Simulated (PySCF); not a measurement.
Constitutional and geometric isomers with formula C3H8S. Gas-phase values, no solvent. One relaxed conformer stands for each flexible species; it need not be the lowest. Strings in code marks are SMILES.

The HOMO from two functionals at the same geometries (r2SCAN-D4/def2-TZVP), both in PySCF: PBE-D3(BJ)/def2-TZVP and r2SCAN-D4/def2-TZVP. 

```tsv
species	PBE-D3(BJ)/def2-TZVP (eV)	r2SCAN-D4/def2-TZVP (eV)
`C(S)(C)C` (C–C–S–H torsion 63°)	-5.47	-5.73
`C(S)CC` (C–C–C–S torsion -177°, C–C–S–H torsion -62°)	-5.48	-5.74
`CCSC` (C–C–S–C torsion 67°)	-5.01	-5.23
```

Over these rows, drawn at random from the members with no instability flagged (it was tested for open shells, ions and some series alone), PBE minus r2SCAN-D4: mean +0.25 eV, from +0.23 eV to +0.26 eV.
